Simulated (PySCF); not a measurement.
A GIAO shielding run with PySCF 2.14 (density fitting, non-relativistic, gas phase) on `C=N[Si@H](F)OCC`, C₃H₈FNOSi:

```
$ OMP_NUM_THREADS=1 python probes_run.py task.json out

{"job": {"kind": "nmr", "xc": "PBE0", "basis": "pcSseg-1"}, "charge": 0, "multiplicity": 1}
C      2.835492     0.876251     0.737678
N      1.820417     0.166413     0.885969
Si     1.082557    -1.123178     0.014051
F      1.717858    -1.470051    -1.421100
O     -0.403179    -0.701910    -0.423396
C     -1.455489    -0.174050     0.338717
C     -2.418816     0.565581    -0.576694
H      3.538084     0.790893    -0.095848
H      3.059472     1.642296     1.477749
H      1.196681    -2.303474     0.845818
H     -1.966737    -1.001416     0.845830
H     -1.058508     0.503581     1.101650
H     -3.237435     0.982199     0.003495
H     -1.895763     1.369876    -1.087356
H     -2.819046    -0.115023    -1.323165
```

Hardware: 1 thread of an Arm Neoverse N1, shared host. The job also computes population analyses, field gradients.

Task: How large is the calculation?

Result: 64 electrons, 166 basis functions and 880 auxiliary functions.

Task: How long does it take, and how much memory does it need?

Result: 50 s of wall time, with 14 SCF cycles and 5 response iterations; peak memory 0.77 GiB. Times on a shared host scatter by some tens of per cent.
